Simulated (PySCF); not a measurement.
C₄HCoO₄ (SMILES [O+]#[C-]->[CoH](<-[C-]#[O+])(<-[C-]#[O+])<-[C-]#[O+]), singlet, at a GFN2-xTB geometry (such geometries of metal compounds can be far from the true shape). Base run: DF-TPSS/3-21G in PySCF.

Here is a job for PySCF.
```python
from pyscf import gto, scf, dft

mol = gto.M(
    atom='''
Co    0.16866841   -0.21594632    0.06853971
O     2.11576714    0.29848456   -2.06833429
C     1.35421924    0.10880843   -1.24378571
O     0.72658796    0.75338840    2.78353125
C     0.50304980    0.38753436    1.72901993
O    -1.56131369    1.99895132   -0.63445186
C    -0.88158165    1.12868977   -0.35823750
O    -1.88689263   -2.27515241   -0.32693741
C    -1.09826619   -1.46809481   -0.17680757
H     1.02823552   -1.31645086    0.41783143
''',
    basis='3-21g',
    verbose=5,
)

mf = dft.RKS(mol)
mf.xc = 'tpss'
mf = mf.density_fit(auxbasis='def2-universal-jkfit')
mf.kernel()
```

Each row names what was changed in the base input (with any setting that the change needs).

| change | ΔE vs base (eV) | outcome |
|---|---|---|
| base | 0.00 | converged |
| reference = unrestricted | 0.00 | converged |
| charge = 0; multiplicity = 3 | - | not converged |
| charge = -1; multiplicity = 2; reference = restricted open-shell | - | not converged |
| charge = 1; multiplicity = 2 | - | not converged |
| charge = -1; multiplicity = 2 | - | not converged |

Open shells are given as the SCF converged; they aren't shown to be the lowest states, and a large step between rows can be another state.

All states are at the same geometry, so the differences are vertical. Another spin state of an ion may lie lower. Anions depend strongly on diffuse functions, and one that lies above the neutral species isn't bound at this level. A row whose <S^2> is well above S(S+1) is a mixture of spin states.
